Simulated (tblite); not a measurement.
A geometry optimisation, step by step.

C7H14BBr.
SMILES with atom numbers: `[CH3:1][CH2:2][CH2:3][B:4]([Br:5])[CH:6]1[CH2:7][CH2:8][CH2:9]1` (hydrogens: H10, H11, H12 on C1; H13, H14 on C2; H15, H16 on C3; H17 on C6; H18, H19 on C7; H20, H21 on C8; H22, H23 on C9)

Computed with GFN2-xTB (tblite), gas phase: L-BFGS steps from a force-field or distance-geometry start until the largest atomic force falls under 0.01 eV/Å. 5 of its 86 geometries are shown.

Step 0: E = -746.0736 eV, largest atomic force 2.223 eV/Å
```
atom  x, y, z in Å  |  force x, y, z in eV/Å
C1      3.666    0.277    0.334   -0.264   0.832   0.915
C2      2.491   -0.688    0.343    0.936  -1.139   0.175
C3      1.241    0.144    0.298   -0.971  -0.399   0.005
B4     -0.074   -0.718    0.297    0.204  -1.371   0.218
Br5    -0.137   -2.481    1.304    0.086   1.357  -0.707
C6     -1.361   -0.309   -0.484    1.607  -0.804   1.178
C7     -2.643   -0.599    0.284   -0.918  -1.349  -0.524
C8     -3.203    0.581   -0.500   -0.585   0.736   0.816
C9     -1.788    1.136   -0.368   -0.401   1.774  -1.278
H10     4.364   -0.006    1.140    0.104   0.325  -0.821
H11     4.073    0.286   -0.674    0.493   0.230   0.418
H12     3.240    1.295    0.577    0.950  -0.875  -0.269
H13     2.522   -1.378    1.223   -0.088   0.627  -0.528
H14     2.616   -1.328   -0.554   -0.522   0.121   0.430
H15     1.227    0.795    1.200    0.047  -0.082  -0.651
H16     1.317    0.730   -0.634   -0.287   0.246   0.571
H17    -1.430   -0.651   -1.527    0.061   0.076   0.297
H18    -3.113   -1.579    0.085    0.145   0.328   0.614
H19    -2.454   -0.362    1.362   -0.678  -0.457  -0.900
H20    -3.987    1.160    0.000   -0.177  -0.126  -0.509
H21    -3.383    0.340   -1.572   -0.374   0.142   0.987
H22    -1.514    1.780   -1.224    0.282   0.180   0.764
H23    -1.674    1.604    0.647    0.351  -0.371  -1.199
```

Step 21: E = -747.1456 eV, largest atomic force 0.166 eV/Å
```
atom  x, y, z in Å  |  force x, y, z in eV/Å
C1      3.804    0.302    0.351    0.010   0.028   0.016
C2      2.599   -0.646    0.369    0.020  -0.061   0.007
C3      1.250    0.083    0.292   -0.031   0.044   0.018
B4     -0.064   -0.805    0.349   -0.023   0.161  -0.033
Br5    -0.068   -2.450    1.258    0.019  -0.025   0.018
C6     -1.400   -0.346   -0.357    0.044  -0.015   0.038
C7     -2.812   -0.652    0.205    0.005  -0.053  -0.013
C8     -3.300    0.656   -0.432    0.055   0.043   0.046
C9     -1.843    1.134   -0.473    0.051   0.028  -0.050
H10     4.578   -0.064    1.021    0.040   0.011  -0.031
H11     4.234    0.375   -0.644   -0.040   0.021  -0.051
H12     3.536    1.309    0.665   -0.060  -0.058   0.074
H13     2.630   -1.245    1.282   -0.047   0.021   0.008
H14     2.688   -1.337   -0.472   -0.049  -0.055   0.007
H15     1.205    0.759    1.157   -0.043   0.039   0.014
H16     1.246    0.744   -0.581   -0.002  -0.046  -0.014
H17    -1.361   -0.762   -1.377    0.008   0.047   0.029
H18    -3.290   -1.575   -0.117    0.015  -0.022  -0.053
H19    -2.837   -0.612    1.295    0.024   0.021  -0.051
H20    -3.999    1.261    0.141   -0.018  -0.022   0.004
H21    -3.692    0.499   -1.438   -0.033  -0.010   0.101
H22    -1.519    1.681   -1.356   -0.005  -0.006  -0.029
H23    -1.591    1.717    0.415    0.056  -0.091  -0.055
```

Step 42: E = -747.2607 eV, largest atomic force 0.116 eV/Å
```
atom  x, y, z in Å  |  force x, y, z in eV/Å
C1      3.743    0.292    0.361    0.077   0.022   0.026
C2      2.542   -0.629    0.506    0.037   0.037   0.041
C3      1.227    0.130    0.299    0.018   0.003  -0.002
B4     -0.072   -0.753    0.371   -0.021  -0.113  -0.015
Br5    -0.065   -2.375    1.328   -0.052   0.004   0.037
C6     -1.361   -0.369   -0.436   -0.072  -0.026  -0.046
C7     -2.771   -0.713    0.101   -0.042   0.050  -0.004
C8     -3.250    0.693   -0.296   -0.007  -0.006   0.021
C9     -1.803    1.106   -0.608   -0.030  -0.038   0.005
H10     4.658   -0.244    0.597    0.069  -0.014  -0.044
H11     3.818    0.681   -0.653   -0.006  -0.012   0.010
H12     3.660    1.133    1.045    0.001   0.021   0.002
H13     2.547   -1.063    1.507    0.029  -0.057   0.021
H14     2.618   -1.451   -0.213    0.001   0.051   0.015
H15     1.167    0.907    1.070   -0.009   0.040   0.013
H16     1.267    0.672   -0.650    0.023   0.031  -0.034
H17    -1.231   -0.827   -1.426   -0.048   0.021  -0.067
H18    -3.275   -1.547   -0.385    0.021   0.055  -0.006
H19    -2.786   -0.890    1.177   -0.011   0.041  -0.026
H20    -3.732    1.262    0.497   -0.022  -0.019  -0.036
H21    -3.891    0.699   -1.178    0.024  -0.023   0.076
H22    -1.640    1.538   -1.594    0.009  -0.022   0.017
H23    -1.377    1.777    0.137    0.010  -0.045  -0.002
```

Step 64: E = -747.2740 eV, largest atomic force 0.012 eV/Å
```
atom  x, y, z in Å  |  force x, y, z in eV/Å
C1      3.755    0.303    0.370    0.004   0.008   0.003
C2      2.555   -0.622    0.522    0.002  -0.003  -0.002
C3      1.229    0.117    0.288   -0.002  -0.005  -0.005
B4     -0.076   -0.774    0.334   -0.001  -0.002   0.004
Br5    -0.106   -2.348    1.368    0.000  -0.007   0.001
C6     -1.373   -0.390   -0.475    0.005   0.008   0.002
C7     -2.776   -0.712    0.099    0.005  -0.001  -0.002
C8     -3.247    0.697   -0.288   -0.005  -0.002   0.001
C9     -1.800    1.094   -0.613   -0.007   0.003   0.003
H10     4.680   -0.240    0.552   -0.006   0.001   0.009
H11     3.796    0.717   -0.636   -0.008   0.006   0.001
H12     3.696    1.128    1.077    0.004  -0.002   0.005
H13     2.559   -1.057    1.524    0.006  -0.001  -0.002
H14     2.644   -1.444   -0.192   -0.001   0.001  -0.006
H15     1.139    0.892    1.061   -0.008  -0.001  -0.009
H16     1.290    0.666   -0.656   -0.002  -0.005  -0.008
H17    -1.284   -0.831   -1.477   -0.003   0.001   0.007
H18    -3.302   -1.538   -0.376   -0.002   0.001   0.004
H19    -2.768   -0.882    1.175   -0.004   0.006  -0.005
H20    -3.725    1.268    0.505    0.004   0.002   0.004
H21    -3.895    0.703   -1.162    0.005  -0.003  -0.002
H22    -1.640    1.545   -1.590    0.009  -0.003   0.006
H23    -1.354    1.736    0.145    0.005  -0.001  -0.008
```

Step 85: E = -747.2760 eV, largest atomic force 0.008 eV/Å
```
atom  x, y, z in Å  |  force x, y, z in eV/Å
C1      3.743    0.327    0.394    0.000   0.003   0.001
C2      2.561   -0.628    0.503    0.005   0.000  -0.001
C3      1.227    0.086    0.248    0.004   0.000   0.002
B4     -0.077   -0.804    0.324    0.002   0.002  -0.003
Br5    -0.103   -2.371    1.368    0.001   0.003  -0.007
C6     -1.380   -0.403   -0.465    0.000  -0.002  -0.002
C7     -2.784   -0.699    0.119    0.001   0.003   0.001
C8     -3.238    0.708   -0.292   -0.001   0.001   0.000
C9     -1.782    1.088   -0.599    0.001  -0.002  -0.001
H10     4.678   -0.201    0.568   -0.005  -0.003   0.001
H11     3.783    0.775   -0.597    0.001  -0.002   0.000
H12     3.659    1.127    1.127   -0.002   0.001   0.003
H13     2.554   -1.079    1.498   -0.002   0.002   0.001
H14     2.683   -1.436   -0.222    0.003  -0.001  -0.003
H15     1.127    0.885    0.995    0.000   0.001   0.002
H16     1.282    0.606   -0.714   -0.001  -0.003   0.002
H17    -1.311   -0.843   -1.468   -0.002   0.000  -0.004
H18    -3.322   -1.528   -0.336    0.000   0.005   0.006
H19    -2.772   -0.845    1.198   -0.002   0.001  -0.001
H20    -3.727    1.295    0.483    0.001  -0.003   0.004
H21    -3.867    0.706   -1.180   -0.005  -0.004   0.001
H22    -1.601    1.546   -1.569    0.000  -0.002   0.001
H23    -1.337    1.716    0.172    0.000   0.002  -0.004
```

**Question.** Summarise the path.

**Answer.** The energy falls by 116.01 kJ/mol from step 0 to step 85; nine tenths of that is first reached at step 24. It rises by more than 0.2 meV at step 37. The largest force goes from 2.223 to 0.008 eV/Å. Among the bonds B4–Br5 changes most, from 2.032 to 1.883 Å; the atoms move by 0.414 Å rms after alignment.

The cost below is that of the whole relaxation. On an Arm Neoverse N1 with one thread, no GPU, shared host with 64 logical CPUs at a one-minute load of 61, this took 1.4 s.
